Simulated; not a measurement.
Reactions of C₂H₅GeNO, SMILES `[OH][GeH2][C]1=CN1`.

Gas-phase electronic energies from the program, PBE0-D4/def2-TZVP geometries. CCSD(T)/CBS adds triple-zeta CCSD(T) − MP2 to the extrapolated MP2 energy (def2 sets, frozen cores). This one scheme is used for every species. DFT in def2-TZVPP. For Br, Ge outer-core shells are correlated without core-valence functions, which leaves a few kJ/mol of doubt a bond. Scalar relativity is left out up to krypton. One conformer a species, not always the lowest.

```
                                                             reaction  ωB97M-V (eV)  CCSD/CBS(def2) (eV)  HF/CBS(def2) (eV)  ωB97X-V (eV)
                `[OH][GeH2][C]1=CN1` + H–F → `FC1=CN1` + `[OH][GeH3]`          1.05                 1.26               1.03          1.03
`[OH][GeH2][C]1=CN1` + `[F][GeH3]` → `[OH][GeH2][GeH2][F]` + `C1=CN1`         -0.04                -0.02               0.06         -0.02
  `[OH][GeH2][C]1=CN1` + `[SiH3]Br` → `Br[SiH2]C1=CN1` + `[OH][GeH3]`         -0.15                -0.13              -0.11         -0.14
             `[OH][GeH2][C]1=CN1` + HBr → `[OH][GeH2][Br]` + `C1=CN1`         -0.79                -0.75              -0.89         -0.78
  `[OH][GeH2][C]1=CN1` + `O[SiH3]` → `[OH][GeH2][O][SiH3]` + `C1=CN1`         -0.44                -0.44              -0.58         -0.46
```

**Question.** Give the CCSD(T)/CBS values in the same order. (An estimate is asked.)

**Answer.** Computed: 1.27, 0.00, -0.13, -0.73, -0.41 eV.

Largest T1 diagnostic: 0.013, for `FC1=CN1`.

Wall times of runs on species here (2 to 10 atoms): PBE0-D4/def2-TZVPP single point (13 runs), 0.15 to 3.8 s each; B97M-V/def2-TZVPP single point (10 runs), 0.45 to 11 s each; PBE0-D4/def2-TZVP relaxation (13 runs), 0.76 to 49 s each; PBE0-D4/def2-TZVP vibrational analysis (10 runs), 1.2 s to 2.6 min each. They ran on 2 to 4 threads of various AMD EPYC, Arm Neoverse and Intel Xeon processors (where recorded). Some hosts were shared, and the program was a development build.
